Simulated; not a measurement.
Results of a calculation; reference values are marked as such.
All-electron atom: Np+ in [Rn] 5f5 6f1 (not the ground configuration).

Code: a radial shooting solver on a logarithmic mesh with Libxc functionals. Model: scalar-relativistic Kohn-Sham, r2SCAN, spin-polarised, spherical densities, finite nucleus; open shells are filled with parallel spins first (spin-orbit coupling, left out, can overturn this in heavy ions); meta-GGA in the generalised Kohn-Sham scheme; Fermi nuclear charge, rms radius 5.7436 fm.

Energy parts (eV):
total: -782364.16
kinetic: 923071.30
electron-nucleus: -1982532.78
Hartree: 290199.87
exchange-correlation: -13102.55

Orbitals (lengths in bohr, moments of r in powers of bohr; r(max) is where P^2 peaks):
orbital  occ.  eigenvalue (eV)      <r^2>       <r^4>    r(max)   <1/r>
1s down     1        -119163.4  0.0002541   1.852e-07  0.007970   125.0
1s up       1        -119163.4  0.0002541   1.852e-07  0.007970   125.0
2s down     1        -22415.91   0.003788  0.00002521   0.04750   29.49
2s up       1        -22415.89   0.003788  0.00002521   0.04750   29.49
2p down     3        -18562.69   0.003405  0.00002319   0.04070   24.49
2p up       3        -18562.69   0.003405  0.00002319   0.04070   24.49
3s up       1        -5699.710    0.02423   0.0008867    0.1345   10.87
3s down     1        -5699.080    0.02423   0.0008866    0.1344   10.87
3p up       3        -4629.022    0.02610    0.001067    0.1375   9.467
3p down     3        -4628.368    0.02609    0.001067    0.1374   9.467
3d up       5        -3710.589    0.02178   0.0008268    0.1126   8.762
3d down     5        -3710.098    0.02178   0.0008266    0.1126   8.763
4s up       1        -1475.020     0.1116     0.01780    0.2994   4.742
4s down     1        -1474.715     0.1116     0.01781    0.2994   4.741
4p up       3        -1124.104     0.1304     0.02479    0.3202   4.168
4p down     3        -1123.903     0.1305     0.02480    0.3202   4.167
4d up       5        -773.6516     0.1424     0.03118    0.3233   3.763
4d down     5        -773.4079     0.1424     0.03115    0.3233   3.762
4f up       7        -404.8587     0.1413     0.03555    0.2810   3.417
4f down     7        -404.3356     0.1412     0.03542    0.2811   3.416
5s up       1        -335.6342     0.4810      0.3242    0.6226   2.130
5s down     1        -333.7892     0.4780      0.3200    0.6213   2.139
5p up       3        -227.4012     0.6117      0.5347    0.6914   1.838
5p down     3        -224.7419     0.6070      0.5267    0.6894   1.848
5d up       5        -113.2310     0.8529       1.104    0.7802   1.527
5d down     5        -109.7745     0.8467       1.094    0.7774   1.536
6s up       1         -58.9915      2.353       7.948     1.328  0.9084
6s down     1         -55.7536      2.427       8.545     1.336  0.8931
6p up       3         -33.0148      3.574       18.95     1.589  0.7224
6p down     3         -30.6628      3.714       20.57     1.605  0.7057
5f up       5         -11.7605      2.553       15.02     1.031  0.9417
5f down     0          -8.1560      2.823       20.12     1.029  0.9201
6f up       1          -2.4374      88.59       11330     8.069  0.1301

The highest occupied level is 6f up at -2.437 eV. The configuration is held as typed, so some empty levels lie below it. The density falls to 0.001 e/bohr^3 at r = 3.82 bohr. Spin moment in Bohr magnetons: 6. The spin density at the nucleus is -6.45 e/bohr^3 (1s 0.10, 2s -0.65, 3s -16.53, 4s 21.10, 5s -75.15, 6s 64.68).

Cost: the calculation behind this took 0.64 s (wall time) on one thread of Arm Neoverse N1. The host was shared with other jobs, which can slow a run.
